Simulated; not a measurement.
Results of a calculation; reference values are marked as such.
Ionisation ladder of technetium, from Tc XXII to Tc XXX. Each ion is in the ground configuration listed by NIST, and IE = E(next ion) - E(this ion). Level of theory: Dirac Kohn-Sham, LDA (Slater exchange, Perdew-Wang correlation), spin-unpolarised, spherical densities, finite nucleus; open shells are shared between the two j in proportion to 2j + 1; Fermi nuclear charge, rms radius 4.4112 fm (a radial shooting solver on a logarithmic mesh with Libxc functionals).

species    configuration  E (hartree)  IE, Delta-SCF (eV)  -e(HOMO) (eV)   HOMO  <r> HOMO (bohr)  IE, NIST (eV)       kind  error (eV)
Tc XXII         [Ar] 3d4  -4035.27892              964.26         930.21  3d5/2            0.350            968     theory        -3.7
Tc XXIII        [Ar] 3d3  -3999.84296              1029.3         994.43  3d5/2            0.344           1032     theory        -2.7
Tc XXIV         [Ar] 3d2  -3962.01613              1095.9         1060.2  3d5/2            0.339           1102     theory        -6.1
Tc XXV          [Ar] 3d1  -3921.74367              1163.9         1127.4  3d5/2            0.333           1166     theory        -2.1
Tc XXVI             [Ar]  -3878.97214              1365.3         1325.2  3p3/2            0.368           1354  semi-emp.       +11.3
Tc XXVII    [Ne] 3s2 3p5  -3828.79849              1428.2         1387.5  3p3/2            0.364           1412  semi-emp.       +16.6
Tc XXVIII   [Ne] 3s2 3p4  -3776.31375              1491.8         1450.6  3p3/2            0.361           1480  semi-emp.       +12.3
Tc XXIX     [Ne] 3s2 3p3  -3721.49263              1555.9         1514.3  3p3/2            0.358           1559  semi-emp.        -3.1
Tc XXX      [Ne] 3s2 3p2  -3664.31256              1620.6         1578.5  3p3/2            0.354           1638  semi-emp.       -17.4

Reference values: NIST Atomic Spectra Database (exp. = measured, semi-emp. = semi-empirical, theory = theoretical value adopted there). Errors are taken from the NIST values before rounding. The ionisation energy per charge of the ion left behind rises most, in proportion, at Tc XXVI ([Ar]), from 46.555 to 52.511 eV. Against the entries that are not theoretical the mean signed error is +0.3 % and the largest +1.2 %. Spin polarisation and multiplet splitting are left out, so open shells lie too high by an amount that depends on their filling. Sharing an open shell by 2j + 1 raises it above the true ground level by a part of the spin-orbit splitting, which enters the differences from NIST.

Beside tabulated values, note that spin-unpolarised runs miss the spin-polarisation part of the exchange energy of open shells.

Time and hardware: 10 timed runs behind this needed 0.05 to 2.9 s of wall time each (median 0.06 s), on one thread (processor not recorded).
